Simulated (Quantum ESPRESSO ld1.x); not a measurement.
Task: These are the eigenvalues of the occupied orbitals of an atom or ion with whole-number occupations (eV). All-electron calculation, Dirac Kohn-Sham, revPBE, spin-unpolarised, spherical densities, point nucleus. Program: ld1.x of Quantum ESPRESSO 7.5.

1s1/2: -117038
2s1/2: -25111.8
2p1/2: -24376.0
2p3/2: -20722.6
3s1/2: -9136.57
3p1/2: -8819.29
3p3/2: -7929.02
3d3/2: -7454.41
3d5/2: -7268.08

Which element is it, and in what charge state? The configuration may be excited. Open shells, if any, fill j = l - 1/2 first.

Result: Z = 91, protactinium, charge +64: Pa64+ in [Ar] 3d9. The list shows which subshells hold electrons but not how many an open one holds; the 1s level, -4301.1 hartree, gives Z - s = 92.7 by -(Z - s)^2/2, which with screening and relativity narrows Z to a few neighbours, and the depths of the outer levels then fix element, charge and occupations together.

The run behind this took 1.5 s of wall time on one thread (processor not recorded).
